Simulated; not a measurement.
Reactions of `C[SiH2]SS`.

Gas-phase electronic energies from the program, PBE0-D4/def2-TZVP geometries. CBS: MP2 limit from def2 TZ/QZ plus the TZ coupled-cluster correction, frozen cores. This one scheme is used for every species. Functionals use def2-TZVPP. Triplets are unrestricted, without spin–orbit coupling. Elements past krypton have def2 core potentials. For Sn outer-core shells are correlated without core-valence functions, which leaves a few kJ/mol of doubt a bond. Each species was taken in one conformer, which may not be the lowest.

```csv
reaction,CCSD(T)/CBS(def2) (kcal/mol)
`C[SiH2]SS` + `SC[SiH]1CN1` → `SC[SiH2]SS` + `C[SiH]1CN1`,3.2
`C[SiH2]SS` + H₂ → `[SiH3]SS` + CH₄,-4.4
`C[SiH2]SS` → `[CH2]` (triplet) + `[SiH3]SS`,?
`C[SiH2]SS` + `[CH3][SnH2][SiH3]` → `[SiH3]SS` + `C[CH2][SnH2][SiH3]`,14.0
```

Fill in the missing values. (Best estimate.)

The program gave: `C[SiH2]SS` → `[CH2]` (triplet) + `[SiH3]SS`: +115.8 kcal/mol.

Largest T1 diagnostic: 0.012, for `[CH3][SnH2][SiH3]`.

Wall times of runs on species here: CCSD(T)/def2-TZVPP single point (10 runs), 0.1 s to 7.9 min each. They ran on 2 to 4 threads of various AMD EPYC and Arm Neoverse processors (where recorded), plus one NVIDIA H100 GPU for one of the runs. Some shared hosts and GPUs; development build.
